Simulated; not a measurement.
Kr V, 32 electrons, occupied as [Ar] 3d10 4s2 4p1 5p1 (not the ground configuration).

All-electron calculation, scalar-relativistic Kohn-Sham, TASK exchange with Perdew-Wang LDA correlation, spin-unpolarised, spherical densities, finite nucleus; meta-GGA in the generalised Kohn-Sham scheme; Fermi nuclear charge, rms radius 4.1884 fm. Program: a radial shooting solver on a logarithmic mesh with Libxc functionals.

Energy parts (eV):
| part | energy |
|---|---|
| total | -75754.098 |
| kinetic | 77474.224 |
| electron-nucleus | -180696.790 |
| Hartree | 30022.970 |
| exchange-correlation | -2554.502 |

Orbitals (lengths in bohr, moments of r in powers of bohr; <r^-3> diverges for s and p1/2; r(90%) holds 90 % of the orbital's charge):
orbital  occ.  eigenvalue (eV)      <r>       <r^4>  <r^-3>  r(90%)
1s          2        -14263.86  0.04154  0.00001396       -  0.0743
2s          2        -1948.851   0.1837    0.002746       -   0.284
2p          6        -1730.058   0.1603    0.001985    1495   0.261
3s          2        -337.2951   0.5303      0.1657       -   0.789
3p          6        -266.7275   0.5395      0.1952   224.3   0.822
3d         10        -149.1628   0.5493      0.2862   27.29   0.895
4s          2         -80.1595    1.396       7.061       -    2.01
4p          1         -61.5593    1.533       10.83   32.16    2.23
5p          1         -25.5710    3.589       264.5   5.516    4.92

The highest occupied level is 5p at -25.571 eV. The density falls to 0.001 e/bohr^3 at r = 4.45 bohr.

Empty levels of this run are not shown, since the potential may be unsettled where no density lies.

Timing: the calculation behind this needed 0.17 s (wall time) on one thread (processor not recorded).
